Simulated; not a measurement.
cis-MoCpCl(PEt3)(CO)2 (C13H20ClMoO2P). Charge 0, multiplicity 1. Geometry PBE-D4/def2-SVP; atoms count from 1.

| atom | x (Å) | y (Å) | z (Å) |
| --- | --- | --- | --- |
| C1 | 0.3024 | 1.8938 | 2.0613 |
| C2 | 0.3904 | 1.0344 | 3.1930 |
| C3 | -0.9313 | 0.7322 | 3.6459 |
| C4 | -1.8587 | 1.4328 | 2.7957 |
| C5 | -1.0924 | 2.1422 | 1.8038 |
| C6 | 0.5090 | -1.8642 | -1.4904 |
| C7 | -0.8109 | -2.6153 | -1.6578 |
| C8 | -0.5081 | 0.8345 | -2.0566 |
| C9 | 0.1684 | 0.9107 | -3.4267 |
| C10 | 2.0450 | 0.5234 | -0.7905 |
| C11 | 3.0543 | 0.0406 | 0.2484 |
| C12 | -2.3707 | -0.0742 | 0.2464 |
| C13 | -1.9679 | -1.6626 | 1.9607 |
| Cl14 | 0.8627 | -1.9077 | 1.8154 |
| Mo15 | -0.8627 | -0.1165 | 1.4708 |
| O16 | -3.3193 | -0.0456 | -0.4511 |
| O17 | -2.6557 | -2.5510 | 2.2817 |
| P18 | 0.3189 | -0.1846 | -0.7313 |
| H19 | 1.1488 | 2.3134 | 1.5052 |
| H20 | 1.3133 | 0.6091 | 3.6048 |
| H21 | -1.1859 | 0.1026 | 4.5067 |
| H22 | -2.9485 | 1.4616 | 2.9135 |
| H23 | -1.4976 | 2.8110 | 1.0348 |
| H24 | 1.0423 | -1.7362 | -2.4572 |
| H25 | 1.1801 | -2.4122 | -0.7987 |
| H26 | -1.5233 | -2.0793 | -2.3185 |
| H27 | -0.6316 | -3.6155 | -2.1015 |
| H28 | -1.3026 | -2.7603 | -0.6756 |
| H29 | -0.6274 | 1.8465 | -1.6115 |
| H30 | -1.5378 | 0.4351 | -2.1517 |
| H31 | 1.1657 | 1.3929 | -3.3829 |
| H32 | 0.2976 | -0.0926 | -3.8823 |
| H33 | -0.4519 | 1.5069 | -4.1268 |
| H34 | 2.4233 | 0.3303 | -1.8175 |
| H35 | 1.9027 | 1.6242 | -0.7188 |
| H36 | 3.2496 | -1.0451 | 0.1614 |
| H37 | 4.0168 | 0.5771 | 0.1175 |
| H38 | 2.6927 | 0.2076 | 1.2804 |

In the def2 sets Mo takes a core potential; there is no spin–orbit coupling. Single mean-field runs in def2-TZVP are fitted with def2-universal-jkfit.

Estimate the Mulliken populations of the heavy atoms from the PBE0/def2-TZVP orbitals of the program.


```tsv
atom	charge (e)	d electrons
C1	-0.17	–
C2	-0.09	–
C3	-0.14	–
C4	-0.16	–
C5	-0.14	–
C6	-0.23	–
C7	-0.38	–
C8	-0.27	–
C9	-0.40	–
C10	-0.28	–
C11	-0.35	–
C12	0.05	–
C13	0.16	–
Cl14	-0.41	–
Mo15	0.11	4.64
O16	-0.20	–
O17	-0.16	–
P18	0.24	–
```
Mulliken values depend strongly on the basis.

And the Mayer bond orders between heavy atoms (over 0.3)?

C1–Mo15 0.36 (2.40 Å); C2–Mo15 0.33 (2.42 Å); C3–Mo15 0.39 (2.34 Å); C4–Mo15 0.46 (2.27 Å); C5–Mo15 0.44 (2.29 Å); C12–Mo15 1.29 (1.94 Å); C13–Mo15 1.18 (1.96 Å); Cl14–Mo15 0.91 (2.51 Å); Mo15–P18 0.81 (2.50 Å); C1–C2 1.32 (1.42 Å); C1–C5 1.20 (1.44 Å); C2–C3 1.30 (1.43 Å); C3–C4 1.22 (1.44 Å); C4–C5 1.20 (1.44 Å); C6–C7 0.99 (1.53 Å); C6–P18 0.97 (1.85 Å); C8–C9 0.97 (1.53 Å); C8–P18 0.96 (1.87 Å); C10–C11 1.01 (1.53 Å); C10–P18 0.95 (1.87 Å); C12–O16 2.09 (1.18 Å); C13–O17 2.18 (1.17 Å).
